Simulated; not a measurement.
Results of a calculation; reference values are marked as such.
Fm87+, 13 electrons, occupied as [Ne] 3s2 3p1. Code: a radial shooting solver on a logarithmic mesh with Libxc functionals. Model: scalar-relativistic Kohn-Sham, LDA (Slater exchange, Perdew-Wang correlation), spin-polarised, spherical densities, finite nucleus; open shells are filled with parallel spins first (spin-orbit coupling, left out, can overturn this in heavy ions); Fermi nuclear charge, rms radius 5.89 fm (estimated from 0.836 A^(1/3) + 0.57 fm).

Normalised radial functions P(r) = r R(r), r in bohr:

```
   r/bohr * 2p down, o 3s up (the largest magnitude, 4.43, reaches the edge; | marks zero, & curves that meet)
0.0005009                             *  o
0.0005558                             *  o
0.0006217                             *   o
0.0006898                             *   o
0.0007654                             *   o
0.0008561                             *   o
0.0009499                             *    o
 0.001054                             *    o
 0.001179                             *    o
 0.001308                             |*    o
 0.001452                             |*    o
 0.001611                             |*    o
 0.001802                             |*    o
 0.001999                             |*     o
 0.002218                             |*     o
 0.002481                             |*     o
 0.002753                             | *     o
 0.003055                             | *     o
 0.003417                             | *     o
 0.003791                             |  *    o
 0.004207                             |  *    o
 0.004705                             |   *   o
 0.005221                             |   *   o
 0.005793                             |    *  o
 0.006479                             |     *o
  0.00719                             |      &
 0.007978                             |     o *
 0.008923                             |    o   *
 0.009901                             |   o     *
  0.01099                             |  o       *
  0.01229                             |o           *
  0.01363                             o             *
  0.01513                           o |               *
  0.01679                         o   |                 *
  0.01878                       o     |                   *
  0.02083                     o       |                    *
  0.02312                    o        |                      *
  0.02586                  o          |                        *
  0.02869                 o           |                         *
  0.03184                 o           |                          *
  0.03561                 o           |                          *
  0.03951                  o          |                          *
  0.04384                    o        |                         *
  0.04904                       o     |                        *
  0.05441                          o  |                      *
  0.06038                             |o                   *
  0.06753                             |     o           *
  0.07494                             |         o    *
  0.08315                             |            *o
    0.093                             |         *      o
   0.1032                             |      *           o
   0.1145                             |    *              o
   0.1281                             |  *               o
   0.1421                             | *               o
   0.1577                             |*             o
    0.175                             |*          o
   0.1957                             *        o
   0.2172                             *     o
    0.241                             *   o
   0.2695                             * o
   0.2991                             *o
   0.3318                             &
   0.3712                             &
   0.4118                             &
```

2p down: eigenvalue -30816 eV, 0 radial nodes, <r> = 0.0474 bohr, 90 % of the charge inside 0.0776 bohr. 3s up: eigenvalue -14642.4 eV, 2 radial nodes at r = 0.0134, 0.0587 bohr, <r> = 0.122 bohr, 90 % of the charge inside 0.178 bohr.

Run time: the calculation behind this took 0.16 s of wall time on one thread (processor not recorded).
